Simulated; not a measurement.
The gradient vanishes at this geometry of [GeCl2]+.

```xyz
3

Ge     0.0000     0.0000     0.6946
Cl     1.1813     1.3967    -0.3473
Cl    -1.1813    -1.3967    -0.3473
```
Charge +1, spin multiplicity 2.

A frequency calculation with PBE/def2-TZVP, unrestricted follows. What does it show?

Minimum. Modes (cm⁻¹): 122, 399, 459. At this point <S²> = 0.75.
